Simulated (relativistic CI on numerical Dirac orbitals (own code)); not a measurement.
# Level scheme of Rg42+

These numbers are calculated, not measured: Dirac-Coulomb-Breit CI, separate exchange-only KLI orbitals for each configuration, QED by a radiative potential, unscaled Slater integrals (own radial code, finite nucleus).

CI space (outside the closed core [Kr] 4d10 4f14): 5s²5p⁶5d, 5s²5p⁶5f, 5s²5p⁵5d², 5s²5p⁶5g, 5s²5p⁵5d5f, 5s²5p⁶6s, 5s5p⁶5d², 5s²5p⁵5d5g, 5s²5p⁶6p, 5s5p⁶5d5f, 5s²5p⁶6d, 5s²5p⁵5d6s, 5s5p⁶5d5g, 5s²5p⁶6f, 5s²5p⁵5d6p, 5s²5p⁶7s, 5s²5p⁶6g, 5s²5p⁶7p, 5p⁶5d³, 5p⁵5d⁴, 5p⁵5d³5f, 5p⁶5d5f², 5p⁶5f³, 5p⁵5d²5f², 5p⁶5f²5g, 5p⁵5d5f³, 5p⁶5f²6s, 5s5p⁶5f², 5s5p⁵5f³. Double excitations out of closed p, d and f shells are left out; levels of such configurations are missing from the list, as are those of other unlisted configurations, and high levels can miss mixing partners. These lack a partner that the ground configuration has and come out too high: 5s²5p⁵5d5g, 5s²5p⁵5d6s, 5s²5p⁵5d6p, 5s²5p⁶6p, 5s²5p⁶6d.

The lowest level is 5s²5p⁶5d ²D3/2, with 100 % of that term; Hund's rules for 5s²5p⁶5d give ²D with J = 3/2, in agreement.

| No. | Configuration | Term | J | E (eV) | % | Landé g | Lifetime (s) | jj configuration (%) |
| --- | --- | --- | --- | --- | --- | --- | --- | --- |
| 1 | 5s²5p⁶5d | ²D | 3/2 | 0.000 | 100 | 0.795 |  | 5d3/2 (100) |
| 2 | 5s²5p⁶5d | ²D | 5/2 | 39.675 | 100 | 1.196 | 2.84e-06 | 5d5/2 (100) |
| 3 | 5s²5p⁵5d² | ⁴D° | 3/2 | 160.425 | 37 | 0.961 | 1.73e-10 | 5p3/2^3 5d3/2^2 (99) |
| 4 | 5s²5p⁵5d² | ⁴D° | 1/2 | 161.948 | 80 | 0.162 | 3.66e-11 | 5p3/2^3 5d3/2^2 (95) |
| 5 | 5s²5p⁵5d² | ⁴F° | 5/2 | 163.802 | 33 | 1.011 | 5.60e-11 | 5p3/2^3 5d3/2^2 (98) |
| 6 | 5s²5p⁵5d² | ²G° | 7/2 | 164.924 | 34 | 1.023 | 1.07e-08 | 5p3/2^3 5d3/2^2 (100) |
| 7 | 5s²5p⁵5d² | ²P° | 3/2 | 172.025 | 34 | 1.327 | 2.29e-10 | 5p3/2^3 5d3/2^2 (98) |
| 8 | 5s²5p⁵5d² | ⁴D° | 5/2 | 197.426 | 47 | 1.291 | 1.16e-09 | 5p3/2^3 5d3/2 5d5/2 (99) |
| 9 | 5s²5p⁵5d² | ⁴G° | 9/2 | 200.230 | 69 | 1.173 | 2.41e-06 | 5p3/2^3 5d3/2 5d5/2 (100) |
| 10 | 5s²5p⁵5d² | ⁴F° | 7/2 | 200.958 | 41 | 1.255 | 5.57e-11 | 5p3/2^3 5d3/2 5d5/2 (98) |
| 11 | 5s²5p⁵5d² | ⁴D° | 3/2 | 202.815 | 46 | 1.099 | 3.36e-11 | 5p3/2^3 5d3/2 5d5/2 (97) |
| 12 | 5s²5p⁵5d² | ⁴P° | 5/2 | 203.069 | 36 | 1.198 | 6.22e-11 | 5p3/2^3 5d3/2 5d5/2 (99) |
| 13 | 5s²5p⁵5d² | ²H° | 11/2 | 204.077 | 72 | 1.137 | 8.81e-04 | 5p3/2^3 5d3/2 5d5/2 (99) |
| 14 | 5s²5p⁵5d² | ²G° | 7/2 | 204.746 | 45 | 1.069 | 2.16e-09 | 5p3/2^3 5d3/2 5d5/2 (99) |
| 15 | 5s²5p⁵5d² | ²S° | 1/2 | 206.466 | 35 | 1.627 | 4.36e-08 | 5p3/2^3 5d3/2 5d5/2 (100) |
| 16 | 5s²5p⁵5d² | ²F° | 7/2 | 208.738 | 32 | 1.138 | 2.04e-10 | 5p3/2^3 5d3/2 5d5/2 (99) |
| 17 | 5s²5p⁵5d² | ⁴D° | 5/2 | 209.123 | 45 | 1.241 | 1.48e-10 | 5p3/2^3 5d3/2 5d5/2 (99) |
| 18 | 5s²5p⁵5d² | ⁴S° | 3/2 | 210.234 | 36 | 1.454 | 1.55e-10 | 5p3/2^3 5d3/2 5d5/2 (99) |
| 19 | 5s²5p⁵5d² | ²G° | 9/2 | 211.078 | 64 | 1.099 | 3.60e-05 | 5p3/2^3 5d3/2 5d5/2 (99) |
| 20 | 5s²5p⁵5d² | ²F° | 5/2 | 218.459 | 68 | 0.875 | 1.17e-12 | 5p3/2^3 5d3/2 5d5/2 (78) |
| 21 | 5s²5p⁵5d² | ²D° | 3/2 | 223.336 | 46 | 0.866 | 4.80e-13 | 5p3/2^3 5d3/2 5d5/2 (97) |
| 22 | 5s²5p⁵5d² | ²P° | 1/2 | 228.384 | 75 | 0.647 | 4.14e-13 | 5p3/2^3 5d3/2 5d5/2 (94) |
| 23 | 5s²5p⁵5d² | ⁴G° | 11/2 | 239.630 | 72 | 1.218 | 1.65e-06 | 5p3/2^3 5d5/2^2 (99) |
| 24 | 5s²5p⁵5d² | ²F° | 7/2 | 241.988 | 43 | 1.219 | 2.82e-11 | 5p3/2^3 5d5/2^2 (84) |
| 25 | 5s²5p⁵5d² | ²D° | 5/2 | 242.020 | 53 | 1.212 | 2.10e-09 | 5p3/2^3 5d5/2^2 (100) |
| 26 | 5s²5p⁵5d² | ⁴F° | 9/2 | 243.877 | 50 | 1.203 | 1.36e-06 | 5p3/2^3 5d5/2^2 (99) |
| 27 | 5s²5p⁵5d² | ²P° | 1/2 | 247.328 | 59 | 1.117 | 3.28e-11 | 5p3/2^3 5d5/2^2 (99) |
| 28 | 5s²5p⁵5d² | ²F° | 7/2 | 251.535 | 40 | 1.191 | 3.58e-11 | 5p3/2^3 5d5/2^2 (81) |
| 29 | 5s²5p⁵5d² | ²P° | 3/2 | 255.634 | 57 | 1.284 | 1.10e-07 | 5p3/2^3 5d5/2^2 (100) |
| 30 | 5s²5p⁶5f | ²F° | 5/2 | 257.943 | 72 | 0.905 | 2.54e-13 | 5f5/2 (72) |
| 31 | 5s²5p⁵5d² | ²P° | 3/2 | 265.738 | 55 | 1.291 | 4.66e-13 | 5p3/2^3 5d5/2^2 (96) |
| 32 | 5s²5p⁵5d² | ²D° | 5/2 | 268.867 | 49 | 1.128 | 3.26e-13 | 5p3/2^3 5d5/2^2 (88) |
| 33 | 5s²5p⁶5f | ²F° | 7/2 | 270.067 | 65 | 1.132 | 4.04e-13 | 5f7/2 (65) |
| 34 | 5s²5p⁶6s | ²S | 1/2 | 333.995 | 100 | 1.997 | 6.19e-10 | 6s (100) |
| 35 | 5s²5p⁶6p | ²P° | 1/2 | 390.007 | 99 | 0.662 | 3.12e-13 | 6p1/2 (99) |
| 36 | 5s²5p⁵5d5f | ⁴G | 5/2 | 400.003 | 87 | 0.613 | 1.08e-11 | 5p3/2^3 5d3/2 5f5/2 (99) |
| 37 | 5s²5p⁵5d² | ⁴G° | 5/2 | 406.149 | 48 | 0.756 | 4.12e-13 | 5p1/2 5p3/2^4 5d3/2^2 (99) |
| 38 | 5s²5p⁵5d5f | ⁴G | 7/2 | 406.525 | 45 | 0.889 | 6.91e-12 | 5p3/2^3 5d3/2 5f5/2 (91) |
| 39 | 5s²5p⁵5d5f | ²I | 11/2 | 406.979 | 46 | 0.971 | 1.50e-11 | 5p3/2^3 5d3/2 5f5/2 (100) |
| 40 | 5s²5p⁵5d5f | ⁴F | 3/2 | 409.446 | 33 | 0.865 | 8.64e-13 | 5p3/2^3 5d3/2 5f5/2 (98) |
| 41 | 5s²5p⁵5d5f | ⁴H | 9/2 | 409.708 | 33 | 0.922 | 1.68e-11 | 5p3/2^3 5d3/2 5f5/2 (99) |
| 42 | 5s²5p⁵5d5f | ⁴D | 1/2 | 410.059 | 66 | 0.273 | 7.97e-13 | 5p3/2^3 5d3/2 5f5/2 (97) |
| 43 | 5s²5p⁵5d5f | ²D | 5/2 | 410.582 | 29 | 1.035 | 9.17e-13 | 5p3/2^3 5d3/2 5f5/2 (94) |
| 44 | 5s²5p⁵5d5f | ²F | 7/2 | 412.972 | 31 | 1.036 | 8.51e-13 | 5p3/2^3 5d3/2 5f5/2 (98) |
| 45 | 5s²5p⁵5d5f | ⁴F | 3/2 | 415.167 | 69 | 0.595 | 4.28e-13 | 5p3/2^3 5d3/2 5f5/2 (87) |

Energies count from the lowest computed level; ° marks odd parity; lifetimes are radiative, by E1, M1, E2, M2, E3 decay to levels of this space only. Filled j subshells are mostly left out of the jj labels.

The mean weight of the leading LS term, summed over parents, in these 45 levels is 55 %, and that of the leading jj configuration (from the same eigenvectors) 95 %, so jj coupling describes them better and the LS labels are nominal.

At this charge energies of transitions that change n are usually good to better than 1 %, and those within a shell (Δn = 0) to a few per cent.

LS names give the leading component of a level, which can be under half, so a name can repeat, a term be missing and a line seem to break the LS rules.

The calculation behind this needed 12 s of wall time on one thread of AMD EPYC 7B13 (Zen 3). The host was shared with other jobs.
